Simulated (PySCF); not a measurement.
**A small calculation by hand: refractive index and permittivity of the vapour**

Al2(mu-NH2)2(Me)4 (C4H16Al2N2), SMILES [CH3][Al]([CH3])[NH2].[Al]([CH3])([CH3])[NH2] (of the two monomers; the molecule is their bridged dimer), neutral, multiplicity 1.

The structure is a stationary point at ωB97X-D3(BJ)/def2-SVP. The isomer is the one that the SMILES or the coordinates give; other isomers of the formula were not compared. The values are those of a single conformer.

PySCF with HF/def2-SVP gives a mean static polarisability of 91.7 bohr³ and a dipole moment of 0.00 D. Take an ideal gas at 298.15 K and 0.1 bar, whether or not the substance is that volatile.

Work out n − 1 in the optical limit and the static ε − 1.


Polarisability volume α' = 91.7 × 0.148185 = 13.59 Å³. Number density N = p/kT = 2.43e-6 Å⁻³.
Dilute limit of Lorentz–Lorenz: n − 1 = 2π N α' = 0.00021.
Orientation term of Debye: μ²/(3kT) = 8.098 Å³ × μ²(D²) = 0.00 Å³.
ε − 1 = 4π N (α' + μ²/3kT) = 0.00041. With no permanent dipole, ε equals n² in this model. Vibrational polarisation and dispersion are left out.
